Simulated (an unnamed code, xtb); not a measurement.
Final energies of C2H5Te (drawn as [CH2][Te]C), multiplicity 2 in kcal/mol relative to the start "torsions set: C1-Te2-C3-H6 = -60 deg, H4-C1-Te2-C3 = 60 deg", each level at its own relaxed geometry (xtb for GFN2-xTB, else the unnamed code in def2-TZVP with def2 ECPs; the unnamed code runs unrestricted). A star marks a level that ends with other bonds than PBE0; unstarred levels can still differ from it in symmetry. A few starts can't show that the lowest structure is among them.

GFN2-xTB has no spin polarisation.

The structure taken as zero, at PBE0/def2-TZVP with def2 ECPs:

```xyz
8

C      0.5655    -1.0777    -1.2357
Te    -1.1800    -0.7335    -0.2618
C     -0.4432     0.8485     0.9649
H      1.4527    -0.5098    -0.9923
H      0.6061    -1.8536    -1.9867
H      0.3646     0.4736     1.5898
H     -0.0987     1.6632     0.3316
H     -1.2669     1.1892     1.5904
```
Charge 0, spin multiplicity 2.

```tsv
start	ends at PBE0 as	GFN2-xTB	PBE	PBE0
flat 2D drawing taken as the geometry	complex of CH2Te + CH3 (closest contact H···H 2.6 Å) (C1)	0.0*	0.0*	39.6
torsions set: C1-Te2-C3-H6 = -60 deg, H4-C1-Te2-C3 = 60 deg	same bonds (Cs)	0.0	0.0	0.0
```

* flat 2D drawing taken as the geometry, GFN2-xTB: same bonds (C1); the bonds of the zero, against which: nearly the same geometry.
* flat 2D drawing taken as the geometry, PBE: same bonds (C1); the bonds of the zero, against which: nearly the same geometry.

Spin–orbit coupling is left out, which matters for heavy atoms.
flat 2D drawing taken as the geometry at PBE0: The run left the plane of its flat start without a push: numerical noise or an electronic solution of lower symmetry broke it.
flat 2D drawing taken as the geometry at PBE0: Which piece holds the spin is not read from the run.
flat 2D drawing taken as the geometry at PBE0: Distances between the pieces and their soft modes are only loosely converged.
